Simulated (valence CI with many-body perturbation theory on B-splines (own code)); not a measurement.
Values are calculated unless marked as measured or tabulated.
**Level structure of Rn79+**

Method: relativistic CI+MBPT: five valence electrons over a frozen Dirac-Fock core [He], radial functions for each j: 11 s, 11 p, 10 d, 8 f, 5 g, 2 h, with the one-electron correlation potential Σ1, the two-electron term Σ2, the three-electron term Σ3, Breit, model QED; selected CI, second order for the rest, scaled by the run's own slope (own B-spline code, finite nucleus).

No measured spectrum was set against this ion. As an estimate, large intervals hold to a few tenths of a per cent, small ones and those within an open d or f shell to about a per cent. Among the levels kept, up to 7900 cm⁻¹ of a level comes from second order outside the variational space, and about a tenth of that is noise between levels of different J, which matters for small intervals.

Levels 46 to 90 of 210, with energies above the lowest level, (2s^2 2p1/2^2 2p3/2) J=3/2. "Leading %" is the weight of the configuration and term that name the level; weights of strongly mixed levels are sums over their largest components and can fall short. In the jj column 3d3/2^4 stands for four electrons in 3d with j = 3/2.

| No. | Configuration | Term | J | E (× 10³ cm⁻¹) | Leading % | Leading jj | g | Second component |
| --- | --- | --- | --- | --- | --- | --- | --- | --- |
| 46 | 2s2 2p2 3d | 4D | 1/2 | 127680 | 78 | 2s^2 2p1/2 2p3/2 3d3/2 (100 %) | 0.263 | 15 % 2s2 2p2 3d 2P |
| 47 | 2s2 2p2 3d | 2G | 7/2 | 127750 | 57 | 2s^2 2p1/2 2p3/2 3d3/2 (100 %) | 0.980 | 25 % 2s2 2p2 3d 2F |
| 48 | 2s2 2p2 3d | 2D | 5/2 | 127890 | 38 | 2s^2 2p1/2 2p3/2 3d3/2 (99 %) | 1.102 | 31 % 2s2 2p2 3d 2F |
| 49 | 2s2 2p2 3d | 2D | 3/2 | 127940 | 47 | 2s^2 2p1/2 2p3/2 3d3/2 (100 %) | 1.086 | 18 % 2s2 2p2 3d 2P |
| 50 | 2s2 2p2 3d | 2P | 1/2 | 128040 | 40 | 2s^2 2p1/2 2p3/2 3d3/2 (100 %) | 1.537 | 31 % 2s2 2p2 3d 4P |
| 51 | 2s2 2p2 3d | 4D | 7/2 | 129190 | 46 | 2s^2 2p1/2 2p3/2 3d5/2 (97 %) | 1.290 | 37 % 2s2 2p2 3d 4F |
| 52 | 2s2 2p2 3d | 2G | 9/2 | 129350 | 66 | 2s^2 2p1/2 2p3/2 3d5/2 (100 %) | 1.152 | 34 % 2s2 2p2 3d 4F |
| 53 | 2s2 2p2 3d | 2P | 3/2 | 129370 | 42 | 2s^2 2p1/2 2p3/2 3d5/2 (98 %) | 1.309 | 24 % 2s2 2p2 3d 4P |
| 54 | 2s2 2p2 3d | 2F | 5/2 | 129390 | 44 | 2s^2 2p1/2 2p3/2 3d5/2 (100 %) | 1.116 | 19 % 2s2 2p2 3d 4P |
| 55 | 2s2 2p2 3d | 2D | 5/2 | 129520 | 55 | 2s^2 2p1/2 2p3/2 3d5/2 (97 %) | 1.254 | 29 % 2s2 2p2 3d 4P |
| 56 | 2s2 2p2 3d | 2F | 7/2 | 129590 | 69 | 2s^2 2p1/2 2p3/2 3d5/2 (97 %) | 1.123 | 14 % 2s2 2p2 3d 4F |
| 57 | 2s2 2p2 3d | 2D | 3/2 | 129680 | 57 | 2s^2 2p1/2 2p3/2 3d5/2 (97 %) | 0.959 | 27 % 2s2 2p2 3d 2P |
| 58 | 2s2 2p2 3d | 2P | 1/2 | 129730 | 55 | 2s^2 2p1/2 2p3/2 3d5/2 (99 %) | 1.247 | 38 % 2s2 2p2 3d 2S |
| 59 | 2s 2p3 3p | 4D | 7/2 | 129820 | 48 | 2s 2p1/2^2 2p3/2 3p3/2 (94 %) | 1.390 | 23 % 2s 2p3 3p 6P |
| 60 | 2s 2p3 3p | 2P | 3/2 | 129920 | 32 | 2s 2p1/2^2 2p3/2 3p3/2 (96 %) | 1.460 | 27 % 2s 2p3 3p 4P |
| 61 | 2s 2p3 3p | 4P | 5/2 | 130090 | 37 | 2s 2p1/2^2 2p3/2 3p3/2 (98 %) | 1.382 | 21 % 2s 2p3 3p 2D |
| 62 | 2s 2p3 3p | 2P | 1/2 | 130140 | 41 | 2s 2p1/2^2 2p3/2 3p3/2 (100 %) | 1.352 | 22 % 2s 2p3 3p 4P |
| 63 | 2s 2p3 3p | 2D | 5/2 | 130760 | 34 | 2s 2p1/2^2 2p3/2 3p3/2 (99 %) | 1.250 | 21 % 2s 2p3 3p 4P |
| 64 | 2s 2p3 3d | 4D° | 5/2 | 130790 | 30 | 2s 2p1/2^2 2p3/2 3d3/2 (100 %) | 1.213 | 16 % 2s 2p3 3d 6D° |
| 65 | 2s 2p3 3d | 4D° | 3/2 | 130850 | 30 | 2s 2p1/2^2 2p3/2 3d3/2 (100 %) | 1.308 | 21 % 2s 2p3 3d 6D° |
| 66 | 2s 2p3 3d | 2F° | 7/2 | 130870 | 27 | 2s 2p1/2^2 2p3/2 3d3/2 (99 %) | 1.185 | 22 % 2s 2p3 3d 4F° |
| 67 | 2s 2p3 3d | 4P° | 1/2 | 130910 | 47 | 2s 2p1/2^2 2p3/2 3d3/2 (100 %) | 2.146 | 24 % 2s 2p3 3d 6D° |
| 68 | 2s 2p3 3p | 2P | 3/2 | 130940 | 38 | 2s 2p1/2^2 2p3/2 3p3/2 (99 %) | 1.217 | 12 % 2s 2p3 3p 4D |
| 69 | 2s 2p3 3p | 4P | 1/2 | 130990 | 37 | 2s 2p1/2^2 2p3/2 3p3/2 (99 %) | 1.723 | 26 % 2s 2p3 3p 2P |
| 70 | 2s 2p3 3d | 2D° | 3/2 | 131680 | 39 | 2s 2p1/2^2 2p3/2 3d3/2 (98 %) | 0.892 | 23 % 2s 2p3 3d 4F° |
| 71 | 2s 2p3 3d | 2F° | 5/2 | 131710 | 38 | 2s 2p1/2^2 2p3/2 3d3/2 (100 %) | 0.913 | 21 % 2s 2p3 3d 4G° |
| 72 | 2s 2p3 3d | 4D° | 1/2 | 131810 | 45 | 2s 2p1/2^2 2p3/2 3d3/2 (100 %) | 0.596 | 32 % 2s 2p3 3d 2P° |
| 73 | 2s 2p3 3d | 4F° | 9/2 | 132360 | 52 | 2s 2p1/2^2 2p3/2 3d5/2 (100 %) | 1.307 | 25 % 2s 2p3 3d 6D° |
| 74 | 2s 2p3 3d | 4D° | 5/2 | 132600 | 29 | 2s 2p1/2^2 2p3/2 3d5/2 (100 %) | 1.307 | 20 % 2s 2p3 3d 2D° |
| 75 | 2s 2p3 3d | 4D° | 7/2 | 132650 | 41 | 2s 2p1/2^2 2p3/2 3d5/2 (99 %) | 1.278 | 19 % 2s 2p3 3d 2F° |
| 76 | 2s 2p3 3d | 2D° | 3/2 | 132740 | 33 | 2s 2p1/2^2 2p3/2 3d5/2 (98 %) | 1.169 | 20 % 2s 2p3 3d 4D° |
| 77 | 2s 2p3 3d | 2P° | 1/2 | 132920 | 51 | 2s 2p1/2^2 2p3/2 3d5/2 (99 %) | 0.772 | 24 % 2s 2p3 3d 4D° |
| 78 | 2s 2p3 3d | 2F° | 7/2 | 133360 | 36 | 2s 2p1/2^2 2p3/2 3d5/2 (100 %) | 1.164 | 21 % 2s 2p3 3d 4D° |
| 79 | 2s 2p3 3d | 2D° | 5/2 | 133510 | 41 | 2s 2p1/2^2 2p3/2 3d5/2 (100 %) | 1.137 | 11 % 2s 2p3 3d 4D° |
| 80 | 2s 2p3 3d | 2P° | 3/2 | 133540 | 33 | 2s 2p1/2^2 2p3/2 3d5/2 (100 %) | 1.255 | 16 % 2s 2p3 3d 2D° |
| 81 | 2s2 2p2 4s | 4P | 1/2 | 136480 | 45 | 2s^2 2p1/2^2 4s (100 %) | 1.988 | 32 % 2s2 2p2 4s 2S |
| 82 | 2s2 2p2 4p | 2P° | 1/2 | 136920 | 47 | 2s^2 2p1/2^2 4p1/2 (100 %) | 0.649 | 38 % 2s2 2p2 4p 4D° |
| 83 | 2s2 2p2 4p | 2P° | 3/2 | 139760 | 36 | 2s^2 2p1/2^2 4p3/2 (100 %) | 1.323 | 19 % 2s2 2p2 4p 4D° |
| 84 | 2s2 2p2 4d | 2D | 3/2 | 140100 | 44 | 2s^2 2p1/2^2 4d3/2 (100 %) | 0.787 | 32 % 2s2 2p2 4d 4F |
| 85 | 2s2 2p2 4d | 2D | 5/2 | 140840 | 37 | 2s^2 2p1/2^2 4d5/2 (100 %) | 1.190 | 18 % 2s2 2p2 4d 4D |
| 86 | 2s2 2p2 4f | 2F° | 5/2 | 141010 | 42 | 2s^2 2p1/2^2 4f5/2 (100 %) | 0.846 | 29 % 2s2 2p2 4f 4G° |
| 87 | 2s2 2p2 4f | 2F° | 7/2 | 141340 | 38 | 2s^2 2p1/2^2 4f7/2 (100 %) | 1.132 | 17 % 2s2 2p2 4f 2G° |
| 88 | 2s2 2p2 3s | 4P | 5/2 | 142280 | 65 | 2s^2 2p3/2^2 3s (99 %) | 1.418 | 34 % 2s2 2p2 3s 2D |
| 89 | 2s2 2p2 3s | 2P | 3/2 | 142390 | 55 | 2s^2 2p3/2^2 3s (99 %) | 1.142 | 34 % 2s2 2p2 3s 2D |
| 90 | 2s2 2p2 3s | 2S | 1/2 | 142960 | 67 | 2s^2 2p3/2^2 3s (99 %) | 1.971 | 21 % 2s2 2p2 3s 4P |

Timing: a run of the calculation behind this needed 2.1 min on one thread of Arm Neoverse V2. The host was shared with other jobs.
